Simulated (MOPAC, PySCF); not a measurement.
Ga4O6, neutral singlet in the gas phase. The multiplicity was assumed; other spin states weren't computed.

Cartesian coordinates (Å):
```xyz
10

Ga     0.9928     0.9883     0.9832
Ga     0.9834    -0.9901    -0.9908
Ga    -0.9909     0.9879    -0.9854
Ga    -0.9852    -0.9860     0.9930
O      2.1662    -0.0021    -0.0083
O      0.0021     2.1662    -0.0025
O      0.0083     0.0025     2.1662
O     -2.1662     0.0021     0.0083
O     -0.0021    -2.1662     0.0025
O     -0.0083    -0.0024    -2.1662
```
Charge 0, spin multiplicity 1.

All levels are single points at this geometry (B3LYP-D3(BJ)/def2-SVP); Pople sets use spherical d functions. Orbital energies aren't observables, and empty levels follow the basis.

```csv
level,HOMO (eV),LUMO (eV),gap (eV),dipole (D),"vertical IE, Delta-SCF (eV)"
B3LYP-D3(BJ)/def2-SVP in PySCF,-7.90,-4.64,3.26,0.00,9.89
ωB97X-D3(BJ)/def2-SVP in PySCF,-10.66,-2.28,8.37,0.00,10.47
B3LYP/6-31G* in PySCF,-7.92,-4.79,3.13,0.00,9.88
AM1 in MOPAC,-12.12,-3.86,8.26,0.00,–
PM6 in MOPAC,-12.16,-4.63,7.53,0.00,–
PM7 in MOPAC,-11.74,-3.15,8.59,0.00,–
```
